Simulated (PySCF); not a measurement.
**Finite-field polarisability of Rb⁻ (rubidium, charge -1)**

[Kr] 5s2, closed-shell 1S. Calculation: PySCF 2.14, in dyall-av2z; the non-relativistic Hamiltonian (point nucleus). Frozen: [Kr]. Energy changes in a uniform field (μhartree):

```json
{"axis": "x", "F (au)": "0.00026", "HF": "-96.726", "MP2": "-82.152", "CCSD": "-51.089", "CCSD(T)": "-51.089"}
{"axis": "x", "F (au)": "0.00052", "HF": "-385.652", "MP2": "-328.750", "CCSD": "-206.127", "CCSD(T)": "-206.127"}
```

**Question.** Derive α along x at CCSD(T) from the two fields.

**Answer.** With ΔE = −αF²/2 − γF⁴/24, α = −(16 ΔE(F) − ΔE(2F))/(6F²) = 1507 bohr³.

**Question.** And the mean polarisability at each level?

**Answer.** HF 2865, MP2 2430, CCSD 1507, CCSD(T) 1507 bohr³.

The polarisability of an anion needs two sets of diffuse s and p functions; this basis lacks them, so these values show the method and not the converged property.

A non-relativistic calculation at this Z misses sizeable relativistic shifts.

A double-zeta set is small for polarisabilities.
